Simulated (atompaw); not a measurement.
**aluminium (Al) PAW (atompaw): all-electron and pseudo phase curves**

aluminium, PAW, made with atompaw 4.2.0.5 (LDA (PW92), non-relativistic). Core [Ne], reference 3s1 3p2. Waves: 3s (bound): rc 2.25 bohr; 3s channel at -0.15 Ry: rc 2.25 bohr; 3p (bound): rc 2.30 bohr; 3p channel at 0.1 Ry: rc 2.30 bohr; 3d channel at 0.25 Ry: rc 2.15 bohr; 3d channel at 2.6 Ry: rc 2.30 bohr. Local part: vpsmatchnc scheme with l = 3 at -0.5 Ry, radius 1.95 bohr. Core correction: smooth core density matched at 1.15 bohr. Augmentation charge: besselshape compensation charge, radius 1.90 bohr; PAW radius 2.30 bohr; waves and projectors: custom rrkj gramschmidtortho.

The phase is arctan(r·u′/u) with u = r·R(r), unwrapped; energies in Ry, scanned from -3 to 5 Ry. A pole is an energy at which the radial function vanishes at the test radius. The pseudo phase is shifted by a multiple of π to meet the all-electron one at the reference energy, and phase errors are pseudo minus all-electron; the curves can meet again beyond the range given. Levels narrower than the energy grid can be missing from the lists of poles.

```csv
channel,radius (bohr),reference energy (Ry),"poles, all-electron","poles, pseudo",unbroken range about the reference energy with phases within 0.05 rad,phase error 1 Ry above the reference energy (rad)
s,2.30,-0.63,1.41,"1.41, 3.92",below 3.0,-0.000
p,2.30,-0.25,2.23,2.22,below 4.2,-0.000
d,2.30,0.25,2.85,"2.85, 4.28",below 3.9,-0.001
```

Phases in the p channel:

| E (Ry) | all-electron | pseudo |
| --- | --- | --- |
| -3.00 | 1.287 | 1.286 |
| -2.52 | 1.252 | 1.252 |
| -2.04 | 1.204 | 1.204 |
| -1.56 | 1.129 | 1.129 |
| -1.08 | 0.998 | 0.998 |
| -0.60 | 0.714 | 0.714 |
| -0.12 | 0.001 | 0.001 |
| 0.36 | -0.868 | -0.868 |
| 0.84 | -1.249 | -1.249 |
| 1.32 | -1.416 | -1.417 |
| 1.80 | -1.511 | -1.512 |
| 2.28 | -1.576 | -1.579 |
| 2.76 | -1.629 | -1.633 |
| 3.24 | -1.677 | -1.687 |
| 3.72 | -1.728 | -1.748 |
| 4.20 | -1.789 | -1.837 |
| 4.68 | -1.876 | -2.003 |

Timing: the atompaw run behind this needed 0.43 s (wall time) on one thread (processor not recorded).
